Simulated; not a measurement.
All-electron atom: the neon ion Ne4+ in [He] 2s2 2p2. Calculated with a radial shooting solver on a logarithmic mesh with Libxc functionals: non-relativistic Kohn-Sham, PBEsol, spin-polarised, spherical densities, point nucleus; open shells are filled with parallel spins first.

Local quantities along the radius. ELF = 1/(1 + alpha^2) is the electron localisation function; alpha = (tau - tau_W)/tau_unif compares the Pauli kinetic energy density with that of the uniform gas (summed over spins).

```
   r/bohr * ELF (the largest magnitude, 1, reaches the edge; | marks zero)
 0.005016 |                                                      *
 0.006127 |                                                      *
 0.007483 |                                                      *
  0.00914 |                                                      *
  0.01116 |                                                      *
  0.01353 |                                                      *
  0.01652 |                                                      *
  0.02018 |                                                      *
  0.02465 |                                                      *
   0.0301 |                                                      *
  0.03677 |                                                      *
  0.04491 |                                                      *
  0.05485 |                                                      *
    0.067 |                                                      *
  0.08118 |                                                      *
  0.09915 |                                                      *
   0.1211 |                                                      *
   0.1479 |                                                    *
   0.1807 |                                             *
   0.2207 |                        *
   0.2695 |        *
   0.3292 |       *
   0.4021 |                 *
   0.4872 |                                    *
    0.595 |                                              *
   0.7268 |                                                *
   0.8877 |                                                *
    1.084 |                                             *
    1.324 |                                    *
    1.617 |                  *
    1.976 |   *
    2.413 *
```

On this mesh the ELF has minima near r = 0.30 bohr, which separate the shells, and maxima near 0.81 (0.90).

Cost: the run behind this took 0.09 s (wall time) on one thread (processor not recorded).
